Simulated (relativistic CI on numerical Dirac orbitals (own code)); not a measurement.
Sensitivity of the levels of Cf74+ to α and to the nuclear radius

These numbers are calculated, not measured: Dirac-Coulomb-Breit CI, KLI orbitals optimised for each configuration, derivatives by finite differences, unscaled Slater integrals, QED left out (own radial code, finite nucleus).

Configuration list (outside the closed core [Ne]): 3s²3p⁶3d⁶, 3s²3p⁵3d⁷, 3s²3p⁴3d⁸, 3s3p⁶3d⁷, 3p⁶3d⁸, 3s3p⁵3d⁸, 3s²3p⁶3d⁵4s, 3s²3p⁶3d⁵4p. Levels of other configurations are missing.

With x = (α/α₀)² − 1 an excitation energy changes as ω = ω₀ + qx; K = 2q/ω₀ is the relative enhancement. Terms are leading LS components, so labels can repeat. The field-shift factor is F = δν/δ⟨r²⟩ for the transition from the lowest level.

Lowest level 3s²3p⁶3d⁶ ³F4.

| Level | ω₀ (cm⁻¹) | q (cm⁻¹) | F (GHz/fm²) |
| --- | --- | --- | --- |
| 3s²3p⁶3d⁶ ³P2 | 102816 | 21580 | -0.61 |
| 3s²3p⁶3d⁶ ³P0 | 347072 | 62050 | 10.4 |
| 3s²3p⁶3d⁶ ⁵D4 | 2054731 | 2.204e+06 | 226 |
| 3s²3p⁶3d⁶ ⁵D3 | 2057975 | 2.225e+06 | 226 |
| 3s²3p⁶3d⁶ ⁵D1 | 2120626 | 2.238e+06 | 228 |
| 3s²3p⁶3d⁶ ³H6 | 2129734 | 2.162e+06 | 227 |
| 3s²3p⁶3d⁶ ³G5 | 2138018 | 2.181e+06 | 227 |
| 3s²3p⁶3d⁶ ³F2 | 2235584 | 2.215e+06 | 225 |
| 3s²3p⁶3d⁶ ³D3 | 2251992 | 2.207e+06 | 228 |
| 3s²3p⁶3d⁶ ³P0 | 2350538 | 2.21e+06 | 229 |
| 3s²3p⁶3d⁶ ¹G4 | 2420394 | 2.214e+06 | 234 |
| 3s²3p⁶3d⁶ ³F3 | 2445207 | 2.222e+06 | 233 |
| 3s²3p⁶3d⁶ ³P1 | 2445350 | 2.25e+06 | 233 |

At this charge energies of transitions that change n are usually good to better than 1 %, and those within a shell (Δn = 0) to a few per cent.

Q: Which transition from the lowest level has the largest |K|?

A: 3s²3p⁶3d⁶ ⁵D3 at 2057975 cm⁻¹, K = 2.16.
